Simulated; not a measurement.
Rn, 86 electrons, occupied as [Rn] (the NIST ground configuration).

Method: scalar-relativistic Kohn-Sham, SCAN, spin-polarised, spherical densities, finite nucleus; meta-GGA in the generalised Kohn-Sham scheme; Fermi nuclear charge, rms radius 5.6915 fm; computed with a radial shooting solver on a logarithmic mesh with Libxc functionals.

Energy parts (eV):
| part | energy |
|---|---|
| total | -640855.86 |
| kinetic | 734388.99 |
| electron-nucleus | -1607403.44 |
| Hartree | 243617.78 |
| exchange-correlation | -11459.20 |

Orbitals (lengths in bohr, moments of r in powers of bohr):
orbital  occ.  eigenvalue (eV)      <r>
1s          2        -98664.65  0.01504
2s          2        -17999.75  0.06323
2p          6        -15263.64  0.05799
3s          2        -4429.016   0.1630
3p          6        -3651.506   0.1659
3d         10        -2903.568   0.1507
4s          2        -1063.271   0.3565
4p          6        -807.6239   0.3812
4d         10        -525.2618   0.3986
4f         14        -218.7239   0.4072
5s          2        -204.7898   0.7705
5p          6        -130.3629   0.8708
5d         10         -47.1023    1.077
6s          2         -22.4632    1.881
6p          6          -8.0545    2.462

The highest occupied level is 6p at -8.054 eV. The electron density at the nucleus is 4.092e+06 e/bohr^3 (large components only).

The run behind this took 0.29 s (wall time) on one thread (processor not recorded).
